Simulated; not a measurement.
The copernicium ion Cn11+, 101 electrons, occupied as [Rn] 5f(5/2: 6, 7/2: 7) 6d(3/2: 2, 5/2: 0) (not the ground configuration). Calculated with a radial shooting solver on a logarithmic mesh with Libxc functionals: Dirac Kohn-Sham, PBE, spin-unpolarised, spherical densities, finite nucleus; Fermi nuclear charge, rms radius 6.07 fm (estimated from 0.836 A^(1/3) + 0.57 fm).

Radial electron density D(r) = 4 pi r^2 rho(r):

r (bohr)  D(r) (e/bohr)
0.001429          103.0
0.00165           116.2
0.001905          130.1
0.002218          145.0
0.002562          158.9
0.002958          172.2
0.003417          184.0
0.003946          193.7
0.004557          200.5
0.005263          204.0
0.006127          203.4
0.007075          199.2
0.008171          192.0
0.009437          183.4
0.0109            175.4
0.01259           170.4
0.01454           170.7
0.01692           178.1
0.01954           191.0
0.02257           206.8
0.02607           220.5
0.0301            226.9
0.03477           223.0
0.04015           210.3
0.04674           194.8
0.05398           188.1
0.06234           195.2
0.072             213.0
0.08315           228.7
0.09603           228.0
0.1109            206.9
0.1291            176.2
0.1491            160.3
0.1722            165.7
0.1989            178.7
0.2297            176.0
0.2652            148.2
0.3063            109.5
0.3566            80.88
0.4118            73.28
0.4756            74.28
0.5493            70.90
0.6344            60.02
0.7326            46.36
0.8461            34.39
0.985             24.39
1.138             16.49
1.314             9.877
1.517             5.000
1.752             2.070
2.024            0.6813
2.337            0.1716
2.721           0.02838
3.142          0.003523
3.629         0.0002837

D(r) has 5 maxima, at r = 0.00557, 0.0306, 0.0894, 0.210, 0.479 bohr, and minima at 0.0134, 0.0540, 0.154, 0.418 bohr, inside which lie 2.25, 10.53, 30.36, 63.88 electrons.

Cost: the run behind this took 0.15 s on one thread (processor not recorded).
